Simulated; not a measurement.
All-electron atom: W+ in [Xe] 4f14 5d4 6s1. Method: scalar-relativistic Kohn-Sham, PBE, spin-unpolarised, spherical densities, finite nucleus; Fermi nuclear charge, rms radius 5.3658 fm; computed with a radial shooting solver on a logarithmic mesh with Libxc functionals.

Normalised radial functions P(r) = r R(r), r in bohr:

r,4d,5d,6p
0.002772,0.0003,0.0001,0.0026
0.004408,0.0010,0.0003,0.0057
0.007067,0.0036,0.0009,0.0120
0.01133,0.0125,0.0032,0.0240
0.01802,0.0405,0.0103,0.0433
0.02889,0.1233,0.0312,0.0659
0.04632,0.3246,0.0820,0.0686
0.07366,0.6653,0.1669,0.0138
0.1181,0.9055,0.2217,-0.0842
0.1878,0.3921,0.0778,-0.0689
0.3011,-0.9476,-0.2547,0.1124
0.4827,-1.5453,-0.2651,0.0858
0.7678,-0.8240,0.2533,-0.1997
1.231,-0.1557,0.7209,-0.1751
1.973,-0.0077,0.6826,0.2643
3.138,-0.0001,0.3626,0.5644
5.032,0.0000,0.0960,0.4055
8.002,0.0000,0.0091,0.1069
12.83,0.0000,0.0002,0.0067

4d: eigenvalue -245.92 eV, 1 radial node at r = 0.219 bohr, <r> = 0.511 bohr, 90 % of the charge inside 0.766 bohr. 5d: eigenvalue -11.729 eV, 2 radial nodes at r = 0.211, 0.632 bohr, <r> = 1.97 bohr, 90 % of the charge inside 3.11 bohr. 6p (empty): eigenvalue -6.811 eV, 4 radial nodes at r = 0.0789, 0.229, 0.559, 1.52 bohr, <r> = 3.93 bohr, 90 % of the charge inside 5.80 bohr.

Cost: the run behind this took 0.23 s (wall time) on one thread (processor not recorded).
